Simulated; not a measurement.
Reactions of C₃H₉O₂Y (`C[O][Y]([CH3])[O]C`).

Program: an electronic-structure code. Geometries: PBE0-D4/def2-TZVP. ΔE: electronic, gas phase. CCSD(T)/CBS is the MP2 limit (def2-TZVPP, def2-QZVPP) plus CCSD(T) − MP2 in def2-TZVPP, frozen cores. This one scheme is used for every species. Double bonds are as drawn, so ΔE can hold a change between cis and trans. Elements past krypton have def2 core potentials. For Y outer-core shells are correlated without core-valence functions, which leaves a few kJ/mol of doubt a bond. Each species was taken in one conformer, which may not be the lowest.

(1) Order these by ΔE at CCSD(T)/CBS, lowest first. (Best estimate.)
A. `C[O][Y]([CH3])[O]C` + H–F → `C[O][Y]([CH3])[F]` + CH₃OH
B. `C[O][Y]([CH3])[O]C` + NH₃ → `C[O][Y]([NH2])[O]C` + CH₄
C. `C[O][Y]([CH3])[O]C` + CH₃OH → `C[O][Y]([O]C)[O]C` + CH₄
D. `C[O][Y]([CH3])[O]C` + HCl → `C[O][Y]([Cl])[O]C` + CH₄
E. `C[O][Y]([CH3])[O]C` + `CO/C=C/F` → `C[O][Y]([O]C)[O]C` + `C/C=C\F`

Largest T1 diagnostic: 0.014, for `C[O][Y]([CH3])[F]`.

Answers

(1) D (-2.81 eV), E (-2.45 eV), C (-2.12 eV), B (-1.28 eV), A (-0.51 eV).

Wall times of runs on species here: PBE0-D4/def2-TZVP vibrational analysis (8 runs), 1.2 s to 3.1 min each. They ran on 2 to 4 threads of AMD EPYC 7R13 (where recorded), plus one NVIDIA H100 GPU for 2 of the runs. Some shared hosts and GPUs; development build.
